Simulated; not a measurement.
Consider the formal loss of a carbene: `COB(C)Br` → `COBBr` + `[CH2]` (triplet).

Program: an electronic-structure code. Geometries: PBE0-D4/def2-TZVP. ΔE: electronic, gas phase. CCSD(T)/CBS is the MP2 limit (def2-TZVPP, def2-QZVPP) plus CCSD(T) − MP2 in def2-TZVPP, frozen cores. This one scheme is used for every species. Functionals use def2-TZVPP. Triplets are unrestricted, without spin–orbit coupling. For Br outer-core shells are correlated without core-valence functions, which leaves a few kJ/mol of doubt a bond. Scalar relativity is left out up to krypton. Each species was taken in one conformer, which may not be the lowest.

```
          level  ΔE (kJ/mol)
         B97M-V        497.3
       PBE-QIDH        488.4
           BLYP        466.0
CCSD/def2-TZVPP        466.7
```

Question: What does CCSD(T)/CBS give? (Best estimate.)

Answer: The calculation gave: +491.6 kJ/mol. The listed levels differ from it by 5.7, -3.2, -25.6, -24.9 kJ/mol.

Largest T1 diagnostic among the species: 0.011.

From BLYP to BHLYP (50 % exact exchange), in def2-TZVPP and without D4, ΔE moves by −3.3 kJ/mol. In def2-TZVPP, CCSD(T) changes the Hartree–Fock value by +141.1 kJ/mol (the triples alone add +11.8 kJ/mol) and MP2 changes it by +156.1 kJ/mol. The D4 term adds +12.3 kJ/mol with B3LYP and +6.6 kJ/mol with PBE0; it sums over pairs of atoms, weighted by their polarisabilities, and B3LYP, whose exchange is more repulsive, gets the larger term.

B3LYP here is the variant with VWN-RPA as its local correlation; programs differ in this.

CCSD(T)/CBS has its own doubt, a few kJ/mol and more with outer-core shells, so smaller differences from it don't rank the levels.

Wall-clock times of runs on species here (3 to 11 atoms): PBE0-D4/def2-TZVPP single point (3 runs), 0.5 to 5.5 s each on 2 to 4 threads; CCSD(T)/def2-QZVPP single point, 5.5 s on 2 threads; MP2/def2-QZVPP single point (2 runs), 9 to 47 s each on 2 to 4 threads; PBE0-D4/def2-TZVP vibrational analysis (3 runs), 1.9 s to 5.1 min each on 2 to 4 threads. The processor was AMD EPYC 7R13 (where recorded). Some hosts were shared, and the program was a development build.
